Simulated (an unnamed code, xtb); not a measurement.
# Ranking isomers of C4H5NSSe

10 gas-phase structures of C4H5NSSe, from a drawn sample of its isomers (lower ones may exist). Each was relaxed with GFN2-xTB; where two conformers were screened, the lower at r2SCAN-D4/def2-SVP//GFN2-xTB is listed:

A. `C[Se]c1ccsn1`, a singlet
B. `C[Se]c1cscn1`, a singlet
C. `CSc1c[se]cn1`, a singlet
D. `SCc1cn[se]c1`, a singlet
E. `CSc1ncc[se]1`, a singlet
F. `C[Se]c1cnsc1`, a singlet
G. `C[Se]c1nccs1`, a singlet
H. `Cc1n[se]cc1S`, a singlet
I. `[SeH]Cc1cncs1`, a singlet
J. `Cc1[se]ncc1S`, a singlet

Task: Which do you expect lowest at r2SCAN-D4/def2-SVP//GFN2-xTB, and how would the others follow?

Result: Calculated order at r2SCAN-D4/def2-SVP//GFN2-xTB: I (0.0), B (5.8), E (9.6), G (12.2), H (17.0), C (18.0), J (20.9), F (36.0), A (38.1), D (41.7) kJ/mol. Less than 1 kcal/mol parts B and E; E and G; H and C; C and J; F and A; A and D, so the order within those pairs means little. CCSD(T)/def2-SVP + ΔMP2/def2-TZVPP after further relaxation puts G lowest instead.

Energies above the lowest of each column, in kJ/mol; the last columns are at r2SCAN-D4/def2-SVP geometries and were run for some of them only (a dash: not run or not comparable):

```csv
structure,GFN2-xTB,HF/STO-3G,r2SCAN-D4/def2-SVP//GFN2-xTB,r2SCAN-D4/def2-SVP,CCSD(T)/def2-SVP + ΔMP2/def2-TZVPP
I,8.5,31.1,0.0,0.0,4.4
B,10.1,0.0,5.8,8.5,5.1
E,33.5,22.9,9.6,13.2,14.9
G,26.7,7.3,12.2,0.3,0.0
H,0.0,41.7,17.0,16.0,9.3
C,31.4,24.2,18.0,20.9,–
J,9.1,42.0,20.9,–,–
F,30.9,28.1,36.0,–,–
A,34.2,29.0,38.1,–,–
D,26.7,73.2,41.7,–,–
```

CCSD(T)/def2-SVP + ΔMP2/def2-TZVPP puts G lowest of those it was run on; GFN2-xTB picks H, HF/STO-3G picks B, r2SCAN-D4/def2-SVP//GFN2-xTB picks I. CCSD(T)/def2-SVP + ΔMP2/def2-TZVPP orders those it was run on as G (0.0), I (4.4), B (5.1), H (9.3), E (14.9) kJ/mol. Less than 1 kcal/mol parts I and B; B and H, so the order within those pairs means little. Flexible structures stand in one conformer each, not always the lowest. Frequencies (GFN2-xTB) were run for B, E, G, H, I alone. The ΔMP2 step shifts differences by up to 18.6 kJ/mol, which makes them less sure. ΔMP2 is the change of the MP2 energy from the smaller to the larger basis.

Over these structures GFN2-xTB departs from r2SCAN-D4/def2-SVP//GFN2-xTB by 11.7 kJ/mol on average once a common shift is removed. The r2SCAN-D4/def2-SVP//GFN2-xTB energy: about 2.6 s on a shared host (unnamed code, xtb 6.7.1).

Hardware used for the timed runs behind this: 4 threads of Arm Neoverse V1. The machines were shared, and the unnamed code was a development build.
